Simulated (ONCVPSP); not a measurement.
## Rh (Z = 45): ONCV pseudisation with PBEsol, fully relativistic reference atom.

Rh (Z = 45), optimised norm-conserving Vanderbilt (ONCV), made with ONCVPSP 4.0.1 (PBEsol, fully relativistic). Core [Kr], reference 4d7 (charge +2). Waves: s scattering state at 0.27 Ha: rc 1.30 bohr, ncon 5, nbas 8, qcut 5.3 1/bohr, 2 projectors, debl 3.8 Ha; p scattering state at 0.41 Ha: rc 1.45 bohr, ncon 4, nbas 8, qcut 6.8 1/bohr, 2 projectors, debl 3.3 Ha; 4d: rc 1.25 bohr, ncon 4, nbas 7, qcut 6.9 1/bohr, local. Local part: the d channel. Core correction: Teter function, fcfact 1.75, rcfact 1.6.

Open shells are filled in proportion to 2j + 1.

All-electron outer shells of the reference configuration (PBEsol, scalar-relativistic, ld1.x):

```json
{"shell": "4d", "level (eV)": "-25.74", "outermost node (bohr)": "0.46", "outermost maximum (bohr)": "1.13"}
```

Q: Is a potential produced?

A: No. ONCVPSP 4.0.1 stopped with "optimize: ERROR ps0norm > uunorm, code will stop": the continuity conditions at rc already need more norm inside rc than the all-electron wave has, so norm conservation cannot be met. It happened in the s channel.

Time and hardware: the ONCVPSP run behind this lasted 0.37 s of wall time on one thread (processor not recorded).
